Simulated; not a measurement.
The structure below was handed to an optimiser as a first guess. [C3H11OSi]+ (intended: SMILES C[Si](C)(C)[OH2+]), positions of Si2 and O5 exchanged.

```xyz
16

C     -0.0229     1.5946    -1.0816
Si    -1.2662     0.2054     1.2812
C     -0.5997    -1.5975    -0.9179
C      1.6346    -0.2300     1.0189
O      0.1841    -0.0491    -0.1753
H      0.6751     1.6633    -1.9124
H      0.1728     2.4483    -0.4362
H     -1.0207     1.7136    -1.4996
H     -0.7133    -2.3877    -0.1779
H      0.0164    -1.9999    -1.7176
H     -1.5810    -1.4000    -1.3454
H      1.4931    -1.0621     1.7053
H      2.5570    -0.4183     0.4755
H      1.7964     0.6678     1.6145
H     -1.1214     0.7156     2.0871
H     -2.2045     0.1359     1.0813
```
Charge +1, spin multiplicity 1.

Calculation: PBE0/def2-TZVP, restricted.

After 31 energy evaluations the energy has fallen by 20.97 eV and it rearranges, SMILES C[SiH2][O+](C)C. Against the start: Newly counted as bonds: C1–O5 (1.89 → 1.46 Å), Si2–C3 (2.92 → 1.84 Å), C4–O5 (1.89 → 1.46 Å). The end point (Cs): minimum.

Final geometry:
```xyz
16

C      0.1786     1.6154    -0.8095
Si    -1.0985    -0.4558     0.6543
C     -1.0314    -1.8632    -0.5237
C      1.6122     0.3855     0.7403
O      0.2545     0.6692     0.2954
H      0.6767     1.1870    -1.6788
H      0.6639     2.5351    -0.4879
H     -0.8754     1.7944    -1.0085
H     -1.8622    -2.5387    -0.2916
H     -0.1079    -2.4387    -0.4299
H     -1.1527    -1.5422    -1.5606
H      1.5376    -0.2750     1.6010
H      2.1610    -0.0877    -0.0734
H      2.0676     1.3313     1.0283
H     -0.7864    -0.7810     2.0576
H     -2.2378     0.4642     0.4869
```

Another start of this set ends 1.82 eV lower at this level (the intended structure, SMILES C[Si](C)(C)[OH2+]; Cs). Bonds are judged by distance (1.2 times the sum of covalent radii, 1.32 for bridging hydrogen, 1.5 where pieces are held stiffly; atoms across a flat four-ring of two O, N, S or halogen bridges, and doubly bridged s-block atoms, are not joined).
